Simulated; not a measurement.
Born–Oppenheimer molecular dynamics of BClH₅OP (9 atoms, charge 0, multiplicity 1). It starts at the highest image of a converged band. Of that band: The profile has 2 maxima (images 4, 6) with wells between them (image 5): this band takes more than one step, which may be the mechanism or a detour left from its start path. Neighbouring images differ by up to 2.0 eV, so the band resolves the path poorly. A vibrational analysis at the climbing image gives one clearly imaginary mode, 726i cm⁻¹: a first-order saddle point.

All numbers below come from an electronic-structure code, RKS revPBE/6-31G*.

| Item | Value |
| --- | --- |
| ensemble | NVE (velocity Verlet) |
| time step | 0.5 fs |
| steps asked | 200 |
| starting velocities drawn for | 100 K |
| seed | 4648 |

Frames 0.5 fs apart, positions in Å, forces in eV/Å.

Velocities at 45 fs (Å/ps):

```
B 1.64 -24.89 -0.78
Cl 0.76 -4.08 -3.22
O -6.25 -6.31 5.95
H -10.83 35.09 -15.22
H -1.71 -29.28 16.08
P 1.97 15.64 -0.42
H 5.56 18.04 -2.19
H -13.91 -5.93 16.11
H 15.34 12.05 25.40
```

```xyz
9
Properties=species:S:1:pos:R:3:forces:R:3 time_fs=45 energy_less_start_eV=-1.042 T=1252
B 0.114 -0.180 0.434 0.22 0.51 -2.01
Cl -0.526 -0.745 1.933 -0.27 -1.17 1.70
O 1.455 -0.062 0.100 0.10 -1.15 0.47
H 1.644 -0.444 -0.782 -0.20 0.39 -0.03
H -0.758 0.030 -0.370 0.10 -0.16 -0.32
P 0.288 2.674 1.072 0.35 0.95 0.91
H 1.417 2.356 0.292 0.43 0.17 -0.23
H -0.574 2.412 0.002 -0.56 -0.24 -0.46
H 0.279 1.347 1.624 -0.15 0.70 -0.03
9
Properties=species:S:1:pos:R:3:forces:R:3 time_fs=45.5 energy_less_start_eV=-1.064 T=1277
B 0.115 -0.192 0.433 0.19 0.53 -1.96
Cl -0.525 -0.747 1.931 -0.28 -1.18 1.80
O 1.452 -0.065 0.103 0.20 -1.18 0.38
H 1.638 -0.426 -0.790 -0.20 0.42 0.03
H -0.759 0.016 -0.363 0.04 -0.14 -0.43
P 0.289 2.682 1.072 0.35 0.84 0.93
H 1.421 2.365 0.291 0.38 0.17 -0.21
H -0.581 2.409 0.010 -0.53 -0.25 -0.44
H 0.286 1.354 1.636 -0.15 0.81 -0.08
9
Properties=species:S:1:pos:R:3:forces:R:3 time_fs=46 energy_less_start_eV=-1.090 T=1305
B 0.116 -0.204 0.432 0.15 0.53 -1.91
Cl -0.525 -0.749 1.930 -0.29 -1.18 1.88
O 1.448 -0.069 0.106 0.30 -1.20 0.28
H 1.632 -0.407 -0.798 -0.20 0.44 0.08
H -0.759 0.001 -0.356 -0.01 -0.12 -0.54
P 0.290 2.690 1.072 0.35 0.75 0.90
H 1.425 2.374 0.289 0.30 0.16 -0.19
H -0.590 2.405 0.016 -0.46 -0.25 -0.39
H 0.293 1.363 1.649 -0.14 0.87 -0.12
9
Properties=species:S:1:pos:R:3:forces:R:3 time_fs=46.5 energy_less_start_eV=-1.118 T=1336
B 0.117 -0.217 0.431 0.09 0.53 -1.85
Cl -0.525 -0.751 1.928 -0.29 -1.18 1.95
O 1.446 -0.072 0.109 0.41 -1.21 0.18
H 1.625 -0.387 -0.805 -0.20 0.46 0.14
H -0.760 -0.015 -0.351 -0.06 -0.11 -0.64
P 0.292 2.698 1.072 0.32 0.67 0.82
H 1.430 2.384 0.286 0.22 0.16 -0.16
H -0.600 2.401 0.022 -0.36 -0.24 -0.31
H 0.300 1.373 1.661 -0.13 0.90 -0.14
9
Properties=species:S:1:pos:R:3:forces:R:3 time_fs=47 energy_less_start_eV=-1.149 T=1370
B 0.117 -0.229 0.429 0.01 0.53 -1.78
Cl -0.524 -0.753 1.927 -0.29 -1.16 2.01
O 1.442 -0.076 0.112 0.51 -1.21 0.08
H 1.618 -0.366 -0.812 -0.19 0.47 0.20
H -0.761 -0.031 -0.347 -0.09 -0.10 -0.72
P 0.293 2.706 1.072 0.29 0.63 0.69
H 1.435 2.395 0.284 0.12 0.16 -0.12
H -0.611 2.396 0.026 -0.24 -0.21 -0.20
H 0.307 1.386 1.673 -0.12 0.90 -0.15
9
Properties=species:S:1:pos:R:3:forces:R:3 time_fs=47.5 energy_less_start_eV=-1.183 T=1407
B 0.118 -0.240 0.427 -0.08 0.52 -1.72
Cl -0.524 -0.756 1.926 -0.28 -1.13 2.05
O 1.440 -0.080 0.115 0.61 -1.20 -0.02
H 1.611 -0.344 -0.819 -0.18 0.48 0.25
H -0.762 -0.047 -0.345 -0.11 -0.09 -0.78
P 0.294 2.714 1.072 0.24 0.60 0.54
H 1.441 2.405 0.281 0.03 0.15 -0.08
H -0.623 2.390 0.031 -0.12 -0.18 -0.09
H 0.313 1.402 1.684 -0.11 0.85 -0.15
9
Properties=species:S:1:pos:R:3:forces:R:3 time_fs=48 energy_less_start_eV=-1.217 T=1445
B 0.119 -0.252 0.424 -0.20 0.50 -1.65
Cl -0.524 -0.758 1.925 -0.27 -1.10 2.07
O 1.437 -0.084 0.118 0.71 -1.18 -0.11
H 1.603 -0.320 -0.825 -0.16 0.48 0.30
H -0.763 -0.063 -0.345 -0.11 -0.08 -0.82
P 0.295 2.722 1.072 0.19 0.61 0.36
H 1.447 2.417 0.278 -0.07 0.15 -0.03
H -0.634 2.384 0.035 0.02 -0.15 0.02
H 0.319 1.419 1.696 -0.10 0.77 -0.14
9
Properties=species:S:1:pos:R:3:forces:R:3 time_fs=48.5 energy_less_start_eV=-1.252 T=1484
B 0.120 -0.264 0.421 -0.34 0.48 -1.59
Cl -0.524 -0.761 1.925 -0.26 -1.06 2.08
O 1.434 -0.088 0.121 0.81 -1.14 -0.20
H 1.595 -0.296 -0.830 -0.14 0.47 0.34
H -0.765 -0.079 -0.346 -0.09 -0.09 -0.84
P 0.296 2.731 1.072 0.13 0.64 0.18
H 1.452 2.428 0.274 -0.16 0.14 0.01
H -0.646 2.378 0.039 0.15 -0.11 0.14
H 0.324 1.438 1.706 -0.09 0.66 -0.11
9
Properties=species:S:1:pos:R:3:forces:R:3 time_fs=49 energy_less_start_eV=-1.288 T=1523
B 0.121 -0.276 0.417 -0.51 0.46 -1.53
Cl -0.523 -0.763 1.924 -0.25 -1.02 2.06
O 1.431 -0.093 0.124 0.89 -1.09 -0.29
H 1.586 -0.270 -0.834 -0.12 0.45 0.37
H -0.766 -0.096 -0.350 -0.05 -0.09 -0.83
P 0.297 2.739 1.072 0.06 0.70 -0.01
H 1.458 2.440 0.271 -0.24 0.13 0.05
H -0.657 2.371 0.043 0.28 -0.07 0.24
H 0.330 1.459 1.717 -0.07 0.52 -0.06
9
Properties=species:S:1:pos:R:3:forces:R:3 time_fs=49.5 energy_less_start_eV=-1.322 T=1561
B 0.122 -0.287 0.414 -0.68 0.44 -1.48
Cl -0.523 -0.766 1.923 -0.23 -0.97 2.04
O 1.429 -0.098 0.128 0.97 -1.04 -0.37
H 1.577 -0.243 -0.838 -0.09 0.43 0.40
H -0.768 -0.113 -0.356 0.00 -0.10 -0.80
P 0.298 2.747 1.073 -0.01 0.79 -0.19
H 1.462 2.452 0.268 -0.31 0.12 0.08
H -0.668 2.365 0.048 0.40 -0.03 0.33
H 0.335 1.480 1.727 -0.05 0.36 -0.01
9
Properties=species:S:1:pos:R:3:forces:R:3 time_fs=50 energy_less_start_eV=-1.355 T=1598
B 0.122 -0.298 0.410 -0.86 0.42 -1.43
Cl -0.523 -0.769 1.923 -0.22 -0.93 2.00
O 1.427 -0.102 0.131 1.04 -0.97 -0.44
H 1.567 -0.215 -0.841 -0.06 0.40 0.42
H -0.770 -0.130 -0.363 0.07 -0.11 -0.75
P 0.299 2.755 1.073 -0.08 0.90 -0.36
H 1.466 2.465 0.265 -0.37 0.10 0.11
H -0.677 2.358 0.054 0.50 0.01 0.40
H 0.340 1.503 1.738 -0.03 0.18 0.06
9
Properties=species:S:1:pos:R:3:forces:R:3 time_fs=50.5 energy_less_start_eV=-1.387 T=1633
B 0.123 -0.310 0.405 -1.04 0.39 -1.39
Cl -0.523 -0.772 1.923 -0.20 -0.88 1.94
O 1.425 -0.107 0.133 1.10 -0.89 -0.51
H 1.558 -0.186 -0.842 -0.03 0.37 0.44
H -0.772 -0.147 -0.373 0.15 -0.12 -0.68
P 0.301 2.764 1.073 -0.14 1.01 -0.52
H 1.469 2.477 0.262 -0.41 0.08 0.13
H -0.686 2.351 0.061 0.58 0.05 0.46
H 0.345 1.526 1.748 -0.01 -0.01 0.13
```

Of the whole run (100 fs, mean temperature of the second half 1860 K): The conserved energy stayed within 0.053 meV per atom of its start (net change -0.022 meV per atom), so the integration is sound. The kinetic energy rose, since the run started high on the potential surface and went downhill. It ends in pieces (BClH2O + H3P), so much of that is their flight and rotation, not heat. A run of 0.1 ps of so small a system gives no equilibrium averages. The orbitals stay closed-shell, which can raise the energy where a bond breaks towards radicals; this wasn't checked here.

The run took 13 min on 1 thread of Arm Neoverse N1 (shared host), peak memory 0.13 GiB.
